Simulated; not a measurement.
The numbers below are computed, except where a source is named.
Question: Valence configurations of the curium ion Cm2+ (all share [Rn]). Code: a radial shooting solver on a logarithmic mesh with Libxc functionals. Model: scalar-relativistic Kohn-Sham, PBE, spin-polarised, spherical densities, finite nucleus; open shells are filled with parallel spins first (spin-orbit coupling, left out, can overturn this in heavy ions); Fermi nuclear charge, rms radius 5.8153 fm. Order these by energy: 5f6 6d1.5 7s0.5; 5f7.5 7s0.5; 5f6 6d1 7s1; 5f7 6d1; 5f6 6d2; 5f7.5 7p0.5; 5f7 7s1; 5f8.

Answer: From the lowest, in eV above it: 5f8 0.000; 5f7.5 7s0.5 0.134; 5f7 7s1 0.984; 5f7 6d1 1.994; 5f7.5 7p0.5 2.833; 5f6 6d1 7s1 9.831; 5f6 6d1.5 7s0.5 10.016; 5f6 6d2 10.259. NIST lists [Rn] 5f8 as the ground configuration; this level of theory agrees among the configurations tried. The energies are those of spherical high-spin densities, not of single terms.

Cost: 8 timed runs behind this needed 0.32 to 0.36 s of wall time each (median 0.33 s), on one thread (processor not recorded).
